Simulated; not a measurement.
Results of a calculation; reference values are marked as such.
Bh2+, configuration [Rn] 5f14 6d4 7s1 (the NIST ground configuration). Level of theory: scalar-relativistic Kohn-Sham, r2SCAN, spin-unpolarised, spherical densities, finite nucleus; meta-GGA in the generalised Kohn-Sham scheme; Fermi nuclear charge, rms radius 5.97 fm (estimated from 0.836 A^(1/3) + 0.57 fm) (a radial shooting solver on a logarithmic mesh with Libxc functionals).

Unscreened Slater integrals over Kohn-Sham orbitals (eV).

\begin{tabular}{lr}
integral & value \\ \hline
F0(6d,6d) & 12.556 \\
F2(6d,6d) & 6.6592 \\
F4(6d,6d) & 4.4364 \\
F0(6d,7s) & 10.564 \\
G2(6d,7s) & 3.8867 \\
F0(6d,5f) & 15.756 \\
F2(6d,5f) & 4.6259 \\
F4(6d,5f) & 2.3038 \\
G1(6d,5f) & 1.7933 \\
G3(6d,5f) & 1.5254 \\
G5(6d,5f) & 1.2045 \\
F0(6d,6p) & 14.581 \\
F2(6d,6p) & 7.0062 \\
G1(6d,6p) & 7.7502 \\
G3(6d,6p) & 4.8634 \\
F0(7s,7s) & 9.5175 \\
F0(7s,5f) & 12.089 \\
G3(7s,5f) & 0.58627 \\
F0(7s,6p) & 11.488 \\
G1(7s,6p) & 1.3497 \\
F0(5f,5f) & 29.737 \\
F2(5f,5f) & 15.025 \\
F4(5f,5f) & 9.9471 \\
F6(5f,5f) & 7.3621 \\
F0(5f,6p) & 21.573 \\
F2(5f,6p) & 8.8580 \\
G2(5f,6p) & 4.7020 \\
G4(5f,6p) & 3.6475 \\
F0(6p,6p) & 18.486 \\
F2(6p,6p) & 10.125 \\
\end{tabular}

Derived for the open shells (J is the average intra-shell exchange parameter used in DFT+U). 6d: Racah B = F2/49 - 5 F4/441 = 0.08560 eV, C = 35 F4/441 = 0.3521 eV, C/B = 4.11, F4/F2 = 0.666, J = (F2 + F4)/14 = 0.7925 eV.

The run behind this took 0.22 s of wall time on one thread (processor not recorded).
